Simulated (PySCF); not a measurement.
PySCF was given this input:
```python
from pyscf import gto, scf, mp

mol = gto.Mole()
mol.atom = '''
    C     0.01173100   -0.72708757   -0.79850692
    S     0.00262325   -0.01384904    0.85337863
    C    -0.01656607    0.75261357   -0.77440663
    H    -0.88881533   -1.25980956   -1.07214441
    H     0.93050588   -1.22493589   -1.07717098
    H     0.88233454    1.29402388   -1.03614401
    H    -0.93698668    1.25915021   -1.03111744
'''
mol.basis = '6-31g*'
mol.verbose = 4
mol.build()

mf = scf.RHF(mol)
mf.kernel()

pt = mp.MP2(mf)
pt.kernel()
print('E(MP2) = %.10f' % pt.e_tot)
mf.analyze()
```

What SCF-reference dipole moment does MP2/6-31G* run with PySCF give?

2.23 D

Estimate the number of basis functions that MP2/6-31G* returns for this input.

54

Predict the SCF-reference HOMO-LUMO gap from MP2/6-31G*.

13.82 eV

Give the SCF-reference HOMO energy at the level MP2/6-31G*.

-9.33 eV

Estimate the total energy that MP2/6-31G* returns for this input.

-475.934999 Ha

Predict the nuclear repulsion energy from MP2/6-31G*.

101.9244 Eh
